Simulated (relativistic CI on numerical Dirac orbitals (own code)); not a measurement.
Db11+: computed level list

Computed by Dirac-Coulomb-Breit CI, KLI orbitals optimised for each configuration, model QED, unscaled Slater integrals (own radial code, finite nucleus).

CI space (outside the closed core [Xe] 4f14 5d10): 5f8.6s2.6p6, 5f9.6s2.6p5, 5f10.6s.6p5. Levels of other configurations are missing.

```csv
No.,Configuration,Term,J,E (eV),%,Next component (%),Landé g,Lifetime (s)
1,5f9.6s2.6p5,7I,9,0.0000,63,29 5K,1.280,
2,5f9.6s2.6p5,5I,8,1.7050,40,35 7H,1.253,3.57e-01
3,5f9.6s2.6p5,5G,6,1.7365,50,21 3H,1.261,
4,5f9.6s2.6p5,5H,7,1.8057,35,33 7G,1.291,9.62e+02
5,5f9.6s2.6p5,5G,6,2.3805,33,20 7F,1.319,1.63e+00
6,5f9.6s2.6p5,5F,5,2.4570,27,23 3G,1.263,6.64e+00
7,5f9.6s2.6p5,7I,8,2.9897,67,12 5I,1.261,1.73e-03
8,5f9.6s2.6p5,3D,3,3.3371,34,18 3F,1.246,
9,5f9.6s2.6p5,5H,7,3.3762,40,17 7G,1.255,8.26e-02
10,5f9.6s2.6p5,5F,4,3.6473,20,19 3F,1.256,2.46e-01
11,5f9.6s2.6p5,5F,5,3.6972,22,17 7D,1.354,4.72e-02
12,5f9.6s2.6p5,3P,2,3.7888,18,16 3D,1.385,6.78e+01
13,5f9.6s2.6p5,5G,6,3.9919,41,17 3H,1.269,9.35e-02
14,5f9.6s2.6p5,3F,4,4.1226,28,17 5D,1.262,1.67e-01
15,5f9.6s2.6p5,3D,1,4.2363,28,17 1P,1.172,2.31e+01
16,5f9.6s2.6p5,3D,3,4.2446,16,16 5D,1.282,5.95e-01
17,5f9.6s2.6p5,7G,7,4.2468,47,14 5H,1.293,5.92e-03
18,5f9.6s2.6p5,3L,9,4.3489,26,24 7I,1.155,1.79e-03
19,5f9.6s2.6p5,7G,6,4.3821,22,19 5G,1.281,3.17e-03
20,5f9.6s2.6p5,5G,5,4.4695,42,26 7G,1.256,2.53e-03
21,5f9.6s2.6p5,7F,4,4.6578,19,13 3F,1.368,3.29e-02
22,5f9.6s2.6p5,7H,7,4.6754,41,22 5I,1.229,2.24e-03
23,5f9.6s2.6p5,5F,5,4.7157,28,23 7G,1.318,9.25e-03
24,5f9.6s2.6p5,5I,6,5.0158,17,16 7G,1.227,3.46e-03
25,5f9.6s2.6p5,5F,1,5.0784,24,22 7G,0.551,1.21e+00
26,5f9.6s2.6p5,7G,2,5.1127,32,26 5F,0.997,7.41e-02
27,5f9.6s2.6p5,5L,10,5.2453,55,27 5M,1.153,1.26e-02
28,5f9.6s2.6p5,5M,11,5.2842,60,22 3N,1.139,
29,5f9.6s2.6p5,5G,4,5.2943,29,16 5F,1.150,2.33e-03
30,5f9.6s2.6p5,5H,5,5.4517,18,15 3G,1.122,3.62e-03
```

Energies count from the lowest computed level; lifetimes are radiative, by E1, M1, E2, M2 decay to levels of this space only; some are left blank where a channel outside the calculation adds to the decay or the decay crosses a small, uncertain gap.

The mean weight of the leading LS term, summed over parents, in these 30 levels is 34 %, and that of the leading jj configuration (from the same eigenvectors) 70 %, so jj coupling describes them better and the LS labels are nominal.

At this charge energies of transitions that change n are usually good to better than 1 %, and those within a shell (Δn = 0) to a few per cent. Terms inside the open d or f shell come out 10 to 20 % too wide with unscaled integrals. Levels and lines within the n = 5 or 6 shells can be off by up to 10 % or somewhat more, and those that change n by about 2 %, since core polarisation is missing. The computed lowest level isn't the tabulated ground level, which NIST ASD gives as 5f8 7F6.

LS names give the leading component of a level, which can be under half, so a name can repeat, a term be missing and a line seem to break the LS rules.

Run time: the calculation behind this took 1.5 s (wall time) on one thread (processor not recorded).
